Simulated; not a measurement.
Species: Os V. Configuration: [Kr] 4d10 4f14 5s2 5p4 5d4 6s2 (not the ground configuration). All-electron calculation, scalar-relativistic Kohn-Sham, r2SCAN, spin-polarised, spherical densities, finite nucleus; open shells are filled with parallel spins first (spin-orbit coupling, left out, can overturn this in heavy ions); meta-GGA in the generalised Kohn-Sham scheme; Fermi nuclear charge, rms radius 5.4126 fm. Program: a radial shooting solver on a logarithmic mesh with Libxc functionals.

Radial electron density D(r) = 4 pi r^2 rho(r):

```
   r/bohr * D(r) (the largest magnitude, 137, reaches the edge; | marks zero)
0.0007612 | *
 0.001023 |   *
 0.001376 |     *
  0.00185 |        *
 0.002487 |            *
 0.003344 |                 *
  0.00446 |                        *
 0.005996 |                               *
 0.008062 |                                     *
  0.01084 |                                         *
  0.01457 |                                        *
  0.01944 |                                     *
  0.02613 |                                     *
  0.03513 |                                            *
  0.04723 |                                                      *
  0.06351 |                                                      *
  0.08538 |                                             *
   0.1139 |                                             *
   0.1531 |                                                   *
   0.2058 |                                       *
   0.2768 |                          *
   0.3721 |                               *
   0.5003 |                          *
   0.6672 |             *
   0.8971 |       *
    1.206 |    *
    1.622 | *
     2.18 |*
    2.931 *
    3.909 *
    5.256 *
```

D(r) has 4 maxima, at r = 0.0119, 0.0546, 0.152, 0.400 bohr, and minima at 0.0230, 0.0986, 0.283 bohr, inside which lie 1.90, 11.08, 29.96 electrons.

Cost: the calculation behind this took 0.28 s of wall time on one thread (processor not recorded).
